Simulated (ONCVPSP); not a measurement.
**Plane-wave convergence, ONCV potential for Li (Z = 3)**

| Property | Result |
| --- | --- |
| Element | lithium (Li) |
| Generator | ONCVPSP 4.0.1 |
| Type | optimised norm-conserving Vanderbilt (ONCV) |
| Functional | PBE |
| Relativity | scalar-relativistic |
| Frozen core | [He] |
| Valence charge | 1 |
| Reference configuration | 2s0.75 2p0.25 |
| Partial waves | 2s: rc 3.45 bohr, ncon 4, nbas 8, qcut 2 1/bohr, 3 projectors, debl 3.8 Ha; 2p: rc 4.00 bohr, ncon 4, nbas 8, qcut 2 1/bohr, 2 projectors, debl 3.9 Ha; d scattering state at 0.03 Ha: rc 3.45 bohr, ncon 3, nbas 6, qcut 2.4 1/bohr, local |
| Local potential | the d channel |
| Core correction | Teter function fitted to the true core (icmod 2), fcfact 0.35 |

Task: For each optimised wave give the share of its norm inside rc, the residual kinetic energy above qcut (Ha) and the cutoffs (Ha) for errors of 10, 1, 0.1 and 0.01 mHa per electron.

Result:

| wave | norm inside rc | residual KE | 10 mHa | 1 mHa | 0.1 mHa | 0.01 mHa |
| --- | --- | --- | --- | --- | --- | --- |
| 2s | 0.453 | 1.4e-04 | 0.3 | 1.2 | 2.5 | 12.6 |
| s projector 2 | 0.184 | 4.0e-01 | 8.9 | 18.1 | 23.4 | 35.4 |
| s projector 3 | 0.151 | 1.3e+00 | 15.5 | 24.8 | 33.5 | 55.9 |
| 2p | 0.393 | 1.8e-04 | 0.7 | 1.4 | 2.9 | 10.9 |
| p projector 2 | 0.200 | 5.1e-01 | 16.2 | 20.5 | 29.4 | 47.8 |
| d projector 1 | 0.012 | 4.3e-07 | 0.2 | 0.4 | 0.9 | 1.6 |

The occupied waves need 1.4 Ha and 2.9 Ha for 1 and 0.1 mHa. The cutoffs count occupied waves only; projector 3 of the s channel, the hardest unoccupied one, needs 25 Ha at the loose tolerance. Note: no bound ghost flagged; GHOST(+) flagged for p at 110.5 eV, s at 168.2 eV.

Timing: the ONCVPSP run behind this needed 4 s (wall time) on one thread (processor not recorded).
